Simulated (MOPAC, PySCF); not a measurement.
[Zr(OCH3)4], neutral singlet in the gas phase. 

Cartesian coordinates (Å):
```xyz
21

Zr     0.4477    -0.5671    -0.2494
O      0.4487    -0.8273     1.6785
C      0.4522    -0.9791     3.0626
H      0.5172    -2.0543     3.3523
H     -0.4767    -0.5629     3.5189
H      1.3197    -0.4527     3.5263
O      1.7599     0.7883    -0.7219
C      2.6685     1.7764    -1.0931
H      3.3913     1.9915    -0.2712
H      2.1498     2.7317    -1.3434
H      3.2585     1.4693    -1.9885
O      0.8973    -2.2380    -1.1371
C      1.2533    -3.4173    -1.7868
H      1.9426    -3.2182    -2.6410
H      0.3570    -3.9423    -2.1933
H      1.7706    -4.1221    -1.0940
O     -1.3154     0.0131    -0.8296
C     -2.5704     0.4011    -1.2921
H     -2.5246     1.3886    -1.8088
H     -3.3006     0.4929    -0.4540
H     -2.9825    -0.3393    -2.0178
```
Charge 0, multiplicity 1.

All levels are single points at this geometry (BP86-D3(BJ)/def2-SVP); Pople sets use spherical d functions. Orbital energies aren't observables, and empty levels follow the basis.

```json
[
 {"level": "B3LYP-D3(BJ)/def2-TZVP in PySCF", "HOMO (eV)": "-7.29", "LUMO (eV)": "-0.12", "gap (eV)": "7.17", "dipole (D)": "0.10", "vertical IE, Delta-SCF (eV)": "–"},
 {"level": "PBE-D3(BJ)/def2-TZVP in PySCF", "HOMO (eV)": "-6.01", "LUMO (eV)": "-0.54", "gap (eV)": "5.47", "dipole (D)": "0.10", "vertical IE, Delta-SCF (eV)": "–"},
 {"level": "TPSSh-D3(BJ)/def2-TZVP in PySCF", "HOMO (eV)": "-6.70", "LUMO (eV)": "-0.08", "gap (eV)": "6.63", "dipole (D)": "0.10", "vertical IE, Delta-SCF (eV)": "–"},
 {"level": "B3LYP/6-311+G** (LANL2DZ on Zr) in PySCF", "HOMO (eV)": "-7.31", "LUMO (eV)": "-0.16", "gap (eV)": "7.15", "dipole (D)": "0.12", "vertical IE, Delta-SCF (eV)": "–"},
 {"level": "B3LYP/6-31G* (LANL2DZ on Zr) in PySCF", "HOMO (eV)": "-7.01", "LUMO (eV)": "0.41", "gap (eV)": "7.42", "dipole (D)": "0.12", "vertical IE, Delta-SCF (eV)": "8.75"},
 {"level": "B3LYP/LANL2DZ in PySCF", "HOMO (eV)": "-6.94", "LUMO (eV)": "0.48", "gap (eV)": "7.43", "dipole (D)": "0.15", "vertical IE, Delta-SCF (eV)": "–"},
 {"level": "BP86/6-31G* (LANL2DZ on Zr) in PySCF", "HOMO (eV)": "-5.85", "LUMO (eV)": "-0.23", "gap (eV)": "5.62", "dipole (D)": "0.12", "vertical IE, Delta-SCF (eV)": "–"},
 {"level": "M06-2X/6-31G* (LANL2DZ on Zr) in PySCF", "HOMO (eV)": "-8.83", "LUMO (eV)": "0.69", "gap (eV)": "9.53", "dipole (D)": "0.12", "vertical IE, Delta-SCF (eV)": "–"},
 {"level": "PBE/6-31G* (LANL2DZ on Zr) in PySCF", "HOMO (eV)": "-5.73", "LUMO (eV)": "-0.13", "gap (eV)": "5.60", "dipole (D)": "0.12", "vertical IE, Delta-SCF (eV)": "–"},
 {"level": "SVWN5/6-31G* (LANL2DZ on Zr) in PySCF", "HOMO (eV)": "-5.84", "LUMO (eV)": "-0.23", "gap (eV)": "5.61", "dipole (D)": "0.13", "vertical IE, Delta-SCF (eV)": "–"},
 {"level": "HF/6-31G* (LANL2DZ on Zr) in PySCF", "HOMO (eV)": "-11.24", "LUMO (eV)": "2.22", "gap (eV)": "13.46", "dipole (D)": "0.12", "vertical IE, Delta-SCF (eV)": "–"},
 {"level": "PM6 in MOPAC", "HOMO (eV)": "-9.61", "LUMO (eV)": "1.96", "gap (eV)": "11.57", "dipole (D)": "0.12", "vertical IE, Delta-SCF (eV)": "–"},
 {"level": "PM7 in MOPAC", "HOMO (eV)": "-9.07", "LUMO (eV)": "3.78", "gap (eV)": "12.86", "dipole (D)": "0.12", "vertical IE, Delta-SCF (eV)": "–"}
]
```
